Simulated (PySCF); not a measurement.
## Electric field gradients and quadrupole coupling constants

(ClZn-mu-SMe)2, C₂H₆Cl₂S₂Zn₂ (singlet state).
Z-matrix (Å and degrees, PBE0-D3(BJ)/def2-SVP geometry), rows numbered from 1:
```
Zn
Cl  1  2.1388
S   1  2.3450  2  123.94
C   3  1.8369  1   99.12  2   -26.55
Zn  3  2.3482  1   74.81  2  -125.27
Cl  5  2.1354  3  127.90  1   132.49
S   1  2.3348  2  130.70  3  -144.41
C   7  1.8300  1  101.77  2    22.47
H   4  1.0987  3  110.13  1    11.97
H   4  1.0980  3  109.57  1  -109.44
H   4  1.0972  3  107.84  1   131.20
H   8  1.0975  7  108.14  1   -84.80
H   8  1.0974  7  108.33  1   156.47
H   8  1.0973  7  112.08  1    35.58
```

Field gradients from the PBE0/pcSseg-1 (pcSseg-2 on Zn) density (PySCF, non-relativistic), principal values in atomic units, ordered |Vxx| ≤ |Vyy| ≤ |Vzz|:

```
atom      Vxx      Vyy     Vzz
 Zn1  -0.4684  -1.1635  1.6319
 Cl2  -0.6881  -0.9528  1.6410
  S3  -0.7882  -0.9530  1.7412
 Zn5  -0.4452  -1.2040  1.6492
 Cl6  -0.7131  -0.9610  1.6741
  S7  -0.6957  -1.0485  1.7442
```

Q: Find the asymmetry η = (Vxx − Vyy)/Vzz and the couplings χ = eQV/h (234.96 MHz × Q in barn × V in au), with Q(67Zn) = 0.15 b, Q(35Cl) = −0.0817 b, Q(33S) = −0.0678 b.

A: 
```json
{"atom": "Zn1", "environment": "zinc bonded to Cl and 2 S", "nucleus": "67Zn", "η": "0.43", "χzz (MHz)": "57.52", "χxx (MHz)": "-16.51", "χyy (MHz)": "-41.01"}
{"atom": "Cl2", "environment": "chlorine bonded to Zn", "nucleus": "35Cl", "η": "0.16", "χzz (MHz)": "-31.50", "χxx (MHz)": "13.21", "χyy (MHz)": "18.29"}
{"atom": "S3", "environment": "sulfur bonded to C and 2 Zn", "nucleus": "33S", "η": "0.09", "χzz (MHz)": "-27.74", "χxx (MHz)": "12.56", "χyy (MHz)": "15.18"}
{"atom": "Zn5", "environment": "zinc bonded to Cl and 2 S", "nucleus": "67Zn", "η": "0.46", "χzz (MHz)": "58.12", "χxx (MHz)": "-15.69", "χyy (MHz)": "-42.43"}
{"atom": "Cl6", "environment": "chlorine bonded to Zn", "nucleus": "35Cl", "η": "0.15", "χzz (MHz)": "-32.14", "χxx (MHz)": "13.69", "χyy (MHz)": "18.45"}
{"atom": "S7", "environment": "sulfur bonded to C and 2 Zn", "nucleus": "33S", "η": "0.20", "χzz (MHz)": "-27.79", "χxx (MHz)": "11.08", "χyy (MHz)": "16.70"}
```

The tensor is traceless: Vxx + Vyy + Vzz = 0.

Q: What is Vzz at S7 in SI units (1 au = 9.71736 × 10²¹ V/m²)?

A: 1.7442 au = 16.949 × 10²¹ V/m².

Q: And the gradient at the other heavy atoms, for which no coupling is worked out here?

A: 
```tsv
atom	environment	Vzz (au)	η
C4	carbon bonded to S and 3 H	0.368	0.03
C8	carbon bonded to S and 3 H	0.354	0.02
```

Q: What couplings would deuterons (Q(2H) = 0.00286 b) have in place of the hydrogens, at this geometry?

A: 
```tsv
atom	bonded to	bond length (Å)	Vzz (au)	η	χzz (kHz)
H9	C4	1.099	0.2822	0.06	190
H10	C4	1.098	0.2867	0.05	193
H11	C4	1.097	0.2928	0.05	197
H12	C8	1.098	0.2912	0.05	196
H13	C8	1.097	0.2912	0.05	196
H14	C8	1.097	0.2898	0.07	195
```

Isolated species at its PBE0-D3(BJ)/def2-SVP geometry, gas phase. The small basis limits the accuracy of the gradients. Field gradients at transition-metal nuclei can change strongly with the functional.

The run behind these numbers computed NMR shieldings as well. Hardware: Arm Neoverse V2, one thread, no GPU, on a shared host. Cost: 94 s wall (with the writing of density and orbital grids), 1.9 GiB resident at most.
